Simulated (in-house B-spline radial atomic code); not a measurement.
Orbital energies and mean radii along the 80-electron series, configuration 1s2 2s2 2p6 3s2 3p6 3d10 4s2 4p6 4d10 4f14 5s2 5p6 5d10 5f5/2(1) 6s1. The effective charge is n√(-2ε), a non-relativistic measure. Computed with a B-spline radial code for spherical atoms: Dirac-Hartree-Fock, jj configuration that fills j = l - 1/2 first, finite nuclei.

For ions that NIST doesn't list, the configuration is carried over from the isoelectronic series.

| ion | Z | energy of 5p3/2 (Eh) | mean radius of 5p3/2 (bohr) | energy of 4f7/2 (Eh) | mean radius of 4f7/2 (bohr) | effective charge of 5p3/2 |
| --- | --- | --- | --- | --- | --- | --- |
| Lr23+ | 103 | -31.344 | 0.60559 | -45.781 | 0.28965 | 39.588 |
| Rf24+ | 104 | -33.15 | 0.59439 | -48.38 | 0.2849 | 40.713 |
| Db25+ | 105 | -35.002 | 0.5836 | -51.042 | 0.28031 | 41.834 |
| Sg26+ | 106 | -36.899 | 0.57319 | -53.766 | 0.27587 | 42.953 |
| Bh27+ | 107 | -38.841 | 0.56315 | -56.552 | 0.27158 | 44.068 |
| Hs28+ | 108 | -40.827 | 0.55345 | -59.399 | 0.26743 | 45.181 |
| Mt29+ | 109 | -42.859 | 0.54408 | -62.308 | 0.26341 | 46.292 |
| Ds30+ | 110 | -44.936 | 0.53503 | -65.277 | 0.25952 | 47.401 |
| Rg31+ | 111 | -47.058 | 0.52626 | -68.308 | 0.25574 | 48.507 |
| Cn32+ | 112 | -49.225 | 0.51778 | -71.399 | 0.25208 | 49.611 |
| Fl34+ | 114 | -53.695 | 0.5016 | -77.763 | 0.24508 | 51.814 |
| Mc35+ | 115 | -55.997 | 0.49388 | -81.035 | 0.24173 | 52.914 |
| Lv36+ | 116 | -58.345 | 0.48638 | -84.368 | 0.23848 | 54.011 |
| Ts37+ | 117 | -60.737 | 0.47911 | -87.759 | 0.23532 | 55.108 |
| Og38+ | 118 | -63.176 | 0.47205 | -91.211 | 0.23224 | 56.203 |

Q: How does the screening of 5p3/2 change?

A: Z less the effective charge goes from 63.41 at Z = 103 to 61.80 at Z = 118.

Cost: 15 timed runs behind this took 0.83 to 1.4 s of wall time each (median 1.3 s), on one thread (processor not recorded).
